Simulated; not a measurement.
Ionisation ladder of gadolinium, from Gd22+ to Gd43+. Each ion is in the ground configuration listed by NIST, and IE = E(next ion) - E(this ion). All-electron calculation, scalar-relativistic Kohn-Sham, PBE, spin-polarised, spherical densities, finite nucleus; open shells are filled with parallel spins first (spin-orbit coupling, left out, can overturn this in heavy ions); Fermi nuclear charge, rms radius 5.1569 fm. Program: a radial shooting solver on a logarithmic mesh with Libxc functionals.

[
 {"species": "Gd22+", "configuration": "[Kr] 4d6", "E (hartree)": "-11069.1787", "IE, Delta-SCF (eV)": "719.88", "-e(HOMO) (eV)": "700.84", "HOMO": "4d down", "IE, NIST (eV)": "719", "kind": "theory", "error (eV)": "+0.9"},
 {"species": "Gd23+", "configuration": "[Kr] 4d5", "E (hartree)": "-11042.7236", "IE, Delta-SCF (eV)": "769.59", "-e(HOMO) (eV)": "749.77", "HOMO": "4d up", "IE, NIST (eV)": "761", "kind": "theory", "error (eV)": "+8.6"},
 {"species": "Gd24+", "configuration": "[Kr] 4d4", "E (hartree)": "-11014.4417", "IE, Delta-SCF (eV)": "810.15", "-e(HOMO) (eV)": "790.09", "HOMO": "4d up", "IE, NIST (eV)": "810", "kind": "theory", "error (eV)": "+0.1"},
 {"species": "Gd25+", "configuration": "[Kr] 4d3", "E (hartree)": "-10984.6693", "IE, Delta-SCF (eV)": "851.19", "-e(HOMO) (eV)": "830.91", "HOMO": "4d up", "IE, NIST (eV)": "851", "kind": "theory", "error (eV)": "+0.2"},
 {"species": "Gd26+", "configuration": "[Kr] 4d2", "E (hartree)": "-10953.3886", "IE, Delta-SCF (eV)": "892.66", "-e(HOMO) (eV)": "872.19", "HOMO": "4d up", "IE, NIST (eV)": "895", "kind": "theory", "error (eV)": "-2.3"},
 {"species": "Gd27+", "configuration": "[Kr] 4d1", "E (hartree)": "-10920.5839", "IE, Delta-SCF (eV)": "934.51", "-e(HOMO) (eV)": "913.86", "HOMO": "4d up", "IE, NIST (eV)": "937", "kind": "theory", "error (eV)": "-2.5"},
 {"species": "Gd28+", "configuration": "[Kr]", "E (hartree)": "-10886.2414", "IE, Delta-SCF (eV)": "1114.7", "-e(HOMO) (eV)": "1094.0", "HOMO": "4p", "IE, NIST (eV)": "1100", "kind": "theory", "error (eV)": "+14.7"},
 {"species": "Gd29+", "configuration": "[Ar] 3d10 4s2 4p5", "E (hartree)": "-10845.2780", "IE, Delta-SCF (eV)": "1156.9", "-e(HOMO) (eV)": "1136.4", "HOMO": "4p down", "IE, NIST (eV)": "1142", "kind": "theory", "error (eV)": "+14.9"},
 {"species": "Gd30+", "configuration": "[Ar] 3d10 4s2 4p4", "E (hartree)": "-10802.7623", "IE, Delta-SCF (eV)": "1198.8", "-e(HOMO) (eV)": "1178.5", "HOMO": "4p down", "IE, NIST (eV)": "1189", "kind": "theory", "error (eV)": "+9.8"},
 {"species": "Gd31+", "configuration": "[Ar] 3d10 4s2 4p3", "E (hartree)": "-10758.7073", "IE, Delta-SCF (eV)": "1253.5", "-e(HOMO) (eV)": "1232.2", "HOMO": "4p up", "IE, NIST (eV)": "1233", "kind": "theory", "error (eV)": "+20.5"},
 {"species": "Gd32+", "configuration": "[Ar] 3d10 4s2 4p2", "E (hartree)": "-10712.6418", "IE, Delta-SCF (eV)": "1297.1", "-e(HOMO) (eV)": "1275.9", "HOMO": "4p up", "IE, NIST (eV)": "1321", "kind": "theory", "error (eV)": "-23.9"},
 {"species": "Gd33+", "configuration": "[Ar] 3d10 4s2 4p1", "E (hartree)": "-10664.9732", "IE, Delta-SCF (eV)": "1340.3", "-e(HOMO) (eV)": "1319.4", "HOMO": "4p up", "IE, NIST (eV)": "1368", "kind": "theory", "error (eV)": "-27.7"},
 {"species": "Gd34+", "configuration": "[Ar] 3d10 4s2", "E (hartree)": "-10615.7167", "IE, Delta-SCF (eV)": "1490.0", "-e(HOMO) (eV)": "1468.5", "HOMO": "4s", "IE, NIST (eV)": "1481", "kind": "theory", "error (eV)": "+9.0"},
 {"species": "Gd35+", "configuration": "[Ar] 3d10 4s1", "E (hartree)": "-10560.9589", "IE, Delta-SCF (eV)": "1539.5", "-e(HOMO) (eV)": "1517.8", "HOMO": "4s up", "IE, NIST (eV)": "1532.3", "kind": "semi-emp.", "error (eV)": "+7.2"},
 {"species": "Gd36+", "configuration": "[Ar] 3d10", "E (hartree)": "-10504.3824", "IE, Delta-SCF (eV)": "2634.0", "-e(HOMO) (eV)": "2584.0", "HOMO": "3d", "IE, NIST (eV)": "2621", "kind": "theory", "error (eV)": "+13.0"},
 {"species": "Gd37+", "configuration": "[Ar] 3d9", "E (hartree)": "-10407.5843", "IE, Delta-SCF (eV)": "2737.1", "-e(HOMO) (eV)": "2686.5", "HOMO": "3d down", "IE, NIST (eV)": "2720", "kind": "theory", "error (eV)": "+17.1"},
 {"species": "Gd38+", "configuration": "[Ar] 3d8", "E (hartree)": "-10306.9985", "IE, Delta-SCF (eV)": "2841.2", "-e(HOMO) (eV)": "2790.1", "HOMO": "3d down", "IE, NIST (eV)": "2827", "kind": "theory", "error (eV)": "+14.2"},
 {"species": "Gd39+", "configuration": "[Ar] 3d7", "E (hartree)": "-10202.5850", "IE, Delta-SCF (eV)": "2946.4", "-e(HOMO) (eV)": "2894.8", "HOMO": "3d down", "IE, NIST (eV)": "2941", "kind": "theory", "error (eV)": "+5.4"},
 {"species": "Gd40+", "configuration": "[Ar] 3d6", "E (hartree)": "-10094.3083", "IE, Delta-SCF (eV)": "3052.3", "-e(HOMO) (eV)": "3000.4", "HOMO": "3d down", "IE, NIST (eV)": "3050", "kind": "theory", "error (eV)": "+2.3"},
 {"species": "Gd41+", "configuration": "[Ar] 3d5", "E (hartree)": "-9982.1393", "IE, Delta-SCF (eV)": "3190.3", "-e(HOMO) (eV)": "3136.3", "HOMO": "3d up", "IE, NIST (eV)": "3160", "kind": "theory", "error (eV)": "+30.3"},
 {"species": "Gd42+", "configuration": "[Ar] 3d4", "E (hartree)": "-9864.8991", "IE, Delta-SCF (eV)": "3301.4", "-e(HOMO) (eV)": "3246.8", "HOMO": "3d up", "IE, NIST (eV)": "3312", "kind": "theory", "error (eV)": "-10.6"},
 {"species": "Gd43+", "configuration": "[Ar] 3d3", "E (hartree)": "-9743.5761", "IE, Delta-SCF (eV)": "3413.5", "-e(HOMO) (eV)": "3358.5", "HOMO": "3d up", "IE, NIST (eV)": "3424", "kind": "theory", "error (eV)": "-10.5"}
]

Reference values: NIST Atomic Spectra Database (exp. = measured, semi-emp. = semi-empirical, theory = theoretical value adopted there). The ionisation energy per charge of the ion left behind rises most, in proportion, at Gd36+ ([Ar] 3d10), from 42.765 to 71.190 eV. Open shells are spherical and high-spin; term and fine-structure splittings are not resolved. Spin-orbit splitting is averaged out at the scalar-relativistic level.

Run times: 23 timed runs behind this needed 0.11 to 0.17 s of wall time each (median 0.15 s), on one thread (processor not recorded).
